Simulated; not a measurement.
Starting geometry of a relaxation: H8O2Si3 (intended: SMILES O[SiH2][SiH2]O[SiH3]), positions of Si2 and O4 exchanged.

```xyz
13

O      3.2391     0.2906    -0.8146
Si    -1.0405    -0.3703     0.9477
Si     0.0487     0.0197    -0.3251
O      2.1408    -0.0979     0.4454
Si    -2.6168    -0.2536     0.2695
H      3.0558     1.2414    -1.0218
H      2.3072     0.8520     1.5556
H      2.4066    -1.4625     0.9238
H     -0.0974    -0.9370    -1.4340
H     -0.1967     1.3889    -0.8063
H     -2.7697    -1.2117    -0.8374
H     -2.8680     1.1160    -0.2080
H     -3.6092    -0.5756     1.3053
```
Charge 0, spin multiplicity 1.

Problem. Does this structure survive relaxation with PBE0/def2-TZVP, restricted as run, and what comes out?

Solution. After 56 energy evaluations the energy has fallen by 1958.5 kJ/mol and it rearranges. Against the start: Newly counted as bonds: O1–Si3 (3.24 → 1.71 Å), Si2–O4 (3.23 → 2.00 Å), O4–H7 (1.47 → 0.96 Å), O4–H8 (1.47 → 1.01 Å). The end point (C1): minimum.

Final geometry:
```xyz
13

O      1.7890    -0.1077    -0.7849
Si    -0.4066     1.0976     1.1189
Si     0.5116     0.9882    -1.0923
O      1.0116    -0.2283     1.6100
Si    -1.9446    -0.5946     0.5029
H      2.1004    -0.6641    -1.4998
H      1.6205     0.1724     2.2385
H      1.5095    -0.4184     0.7577
H     -0.3065     0.4068    -2.2005
H      1.1325     2.2213    -1.6611
H     -1.3803    -1.7300    -0.2947
H     -2.9763     0.0654    -0.3547
H     -2.6606    -1.2085     1.6599
```

Another start of this set ends 401.8 kJ/mol lower at this level ([SiH3]O[SiH2]O[SiH3]; C2). Bonds are judged by distance (1.2 times the sum of covalent radii, 1.32 for bridging hydrogen, 1.5 where pieces are held stiffly; atoms across a flat four-ring of two O, N, S or halogen bridges, and doubly bridged s-block atoms, are not joined).
